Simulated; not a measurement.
The numbers below are computed, except where a source is named.
All-electron atom: Pd in [Kr] 4d10. Code: a radial shooting solver on a logarithmic mesh with Libxc functionals. Model: Dirac Kohn-Sham, XLYP, spin-unpolarised, spherical densities, finite nucleus; Fermi nuclear charge, rms radius 4.5318 fm.

Unscreened Slater integrals over Kohn-Sham orbitals (eV). Large and small components are both included. Empty in this configuration: 5s1/2.

integral,value
"F0(4d5/2,4d5/2)",15.669
"F2(4d5/2,4d5/2)",7.4244
"F4(4d5/2,4d5/2)",4.7456
"F0(4d5/2,4d3/2)",15.841
"F2(4d5/2,4d3/2)",7.5190
"G2(4d5/2,4d3/2)",7.5154
"G4(4d5/2,4d3/2)",4.8080
"F0(4d5/2,4p3/2)",18.569
"F2(4d5/2,4p3/2)",8.6989
"G1(4d5/2,4p3/2)",10.780
"G3(4d5/2,4p3/2)",6.5155
"F0(4d5/2,4p1/2)",18.759
"G3(4d5/2,4p1/2)",6.4291
"F0(4d5/2,5s1/2)",8.8774
"G2(4d5/2,5s1/2)",1.6511
"F0(4d3/2,4d3/2)",16.018
"F2(4d3/2,4d3/2)",7.6183
"F0(4d3/2,4p3/2)",18.829
"F2(4d3/2,4p3/2)",8.8893
"G1(4d3/2,4p3/2)",11.063
"G3(4d3/2,4p3/2)",6.6917
"F0(4d3/2,4p1/2)",19.026
"G1(4d3/2,4p1/2)",10.939
"F0(4d3/2,5s1/2)",8.9102
"G2(4d3/2,5s1/2)",1.5809
"F0(4p3/2,4p3/2)",23.259
"F2(4p3/2,4p3/2)",12.144
"F0(4p3/2,4p1/2)",23.616
"G2(4p3/2,4p1/2)",12.299
"F0(4p3/2,5s1/2)",9.2913
"G1(4p3/2,5s1/2)",0.43321
"F0(4p1/2,4p1/2)",23.993
"F0(4p1/2,5s1/2)",9.3105
"G1(4p1/2,5s1/2)",0.40425
"F0(5s1/2,5s1/2)",7.1232

The run behind this took 0.14 s of wall time on one thread (processor not recorded).
